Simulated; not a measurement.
Fm V, configuration [Rn] 5f10 (the NIST ground configuration). Calculated with a radial shooting solver on a logarithmic mesh with Libxc functionals: Dirac Kohn-Sham, PBE, spin-unpolarised, spherical densities, finite nucleus; open shells fill j = l - 1/2 first; Fermi nuclear charge, rms radius 5.89 fm (estimated from 0.836 A^(1/3) + 0.57 fm).

Unscreened Slater integrals over Kohn-Sham orbitals (eV). Large and small components are both included.

\begin{tabular}{lr}
integral & value \\ \hline
F0(5f7/2,5f7/2) & 23.745 \\
F2(5f7/2,5f7/2) & 11.864 \\
F4(5f7/2,5f7/2) & 7.7759 \\
F6(5f7/2,5f7/2) & 5.7206 \\
F0(5f7/2,5f5/2) & 24.041 \\
F2(5f7/2,5f5/2) & 12.014 \\
F4(5f7/2,5f5/2) & 7.8775 \\
G2(5f7/2,5f5/2) & 11.994 \\
G4(5f7/2,5f5/2) & 7.8664 \\
G6(5f7/2,5f5/2) & 5.7892 \\
F0(5f7/2,6p3/2) & 17.928 \\
F2(5f7/2,6p3/2) & 7.6153 \\
G2(5f7/2,6p3/2) & 4.5036 \\
G4(5f7/2,6p3/2) & 3.4109 \\
F0(5f7/2,6p1/2) & 20.065 \\
G4(5f7/2,6p1/2) & 4.8598 \\
F0(5f5/2,5f5/2) & 24.348 \\
F2(5f5/2,5f5/2) & 12.179 \\
F4(5f5/2,5f5/2) & 7.9918 \\
F0(5f5/2,6p3/2) & 18.036 \\
F2(5f5/2,6p3/2) & 7.5260 \\
G2(5f5/2,6p3/2) & 4.2883 \\
G4(5f5/2,6p3/2) & 3.2730 \\
F0(5f5/2,6p1/2) & 20.222 \\
G2(5f5/2,6p1/2) & 6.4245 \\
F0(6p3/2,6p3/2) & 15.596 \\
F2(6p3/2,6p3/2) & 8.5840 \\
F0(6p3/2,6p1/2) & 16.690 \\
G2(6p3/2,6p1/2) & 8.4032 \\
F0(6p1/2,6p1/2) & 18.192 \\
\end{tabular}

Timing: the run behind this took 0.19 s on one thread (processor not recorded).
